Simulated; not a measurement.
All-electron atom: Pa2+ in [Rn] 5f1.5 6d1 7s0.5 (fractional occupations, a model configuration).

Method: Dirac Kohn-Sham, BLYP, spin-unpolarised, spherical densities, finite nucleus; open shells are shared between the two j in proportion to 2j + 1; Fermi nuclear charge, rms radius 5.6995 fm; computed with a radial shooting solver on a logarithmic mesh with Libxc functionals.

Energy parts (eV):
part                       energy
total                  -742516.41
kinetic                 902938.79
electron-nucleus      -1908895.34
Hartree                 276220.73
exchange-correlation    -12780.59

Orbitals (lengths in bohr, moments of r in powers of bohr; <r^-3> diverges for s and p1/2; r(max) is where P^2 peaks; r(90%) holds 90 % of the orbital's charge):
| orbital | occ. | eigenvalue (eV) | <r^4> | r(90%) | <r^-3> | r(max) |
|---|---|---|---|---|---|---|
| 1s1/2 | 2 | -112653.8 | 2.080e-07 | 0.0257 | - | 0.008290 |
| 2s1/2 | 2 | -20966.62 | 0.00002838 | 0.0909 | - | 0.04938 |
| 2p1/2 | 2 | -20231.16 | 0.00001625 | 0.0788 | - | 0.03532 |
| 2p3/2 | 4 | -16605.32 | 0.00003016 | 0.0922 | 33960 | 0.04412 |
| 3s1/2 | 2 | -5283.652 | 0.001010 | 0.221 | - | 0.1393 |
| 3p1/2 | 2 | -4944.847 | 0.0008570 | 0.213 | - | 0.1290 |
| 3p3/2 | 4 | -4111.971 | 0.001345 | 0.238 | 8383 | 0.1465 |
| 3d3/2 | 4 | -3565.566 | 0.0008544 | 0.213 | 1490 | 0.1128 |
| 3d5/2 | 6 | -3395.545 | 0.0009728 | 0.220 | 1154 | 0.1174 |
| 4s1/2 | 2 | -1347.219 | 0.02066 | 0.467 | - | 0.3103 |
| 4p1/2 | 2 | -1194.254 | 0.02107 | 0.470 | - | 0.3062 |
| 4p3/2 | 4 | -978.3363 | 0.03184 | 0.521 | 2196 | 0.3404 |
| 4d3/2 | 4 | -731.9976 | 0.03372 | 0.531 | 364.9 | 0.3283 |
| 4d5/2 | 6 | -692.1590 | 0.03782 | 0.546 | 275.1 | 0.3382 |
| 4f5/2 | 6 | -368.7128 | 0.04149 | 0.559 | 67.26 | 0.2886 |
| 4f7/2 | 8 | -358.4437 | 0.04389 | 0.567 | 63.03 | 0.2930 |
| 5s1/2 | 2 | -308.5760 | 0.3814 | 0.964 | - | 0.6474 |
| 5p1/2 | 2 | -249.6128 | 0.4617 | 1.01 | - | 0.6669 |
| 5p3/2 | 4 | -199.2635 | 0.7039 | 1.13 | 510.1 | 0.7388 |
| 5d3/2 | 4 | -112.5865 | 1.227 | 1.30 | 69.38 | 0.8022 |
| 5d5/2 | 6 | -105.1449 | 1.392 | 1.34 | 51.61 | 0.8260 |
| 5f5/2 | 0.642857 | -17.4241 | 15.06 | 2.38 | 5.315 | 1.093 |
| 5f7/2 | 0.857143 | -16.6594 | 16.92 | 2.45 | 4.851 | 1.114 |
| 6s1/2 | 2 | -60.2233 | 9.051 | 2.13 | - | 1.381 |
| 6p1/2 | 2 | -43.1164 | 14.52 | 2.40 | - | 1.508 |
| 6p3/2 | 4 | -34.6166 | 23.95 | 2.72 | 83.39 | 1.696 |
| 6d3/2 | 0.4 | -15.3878 | 108.6 | 4.00 | 6.510 | 2.259 |
| 6d5/2 | 0.6 | -14.7014 | 125.3 | 4.15 | 4.739 | 2.347 |
| 7s1/2 | 0.5 | -15.3934 | 272.6 | 5.01 | - | 3.230 |

The highest occupied level is 6d5/2 at -14.701 eV. The density falls to 0.001 e/bohr^3 at r = 4.37 bohr. Summed over all electrons, <r^2> = 66.71 bohr^2, which gives a Langevin (diamagnetic) susceptibility term of -52.8 x 10^-6 cm^3/mol. The electron density at the nucleus is 5.725e+06 e/bohr^3.

Cost: the run behind this took 0.27 s of wall time on one thread (processor not recorded).
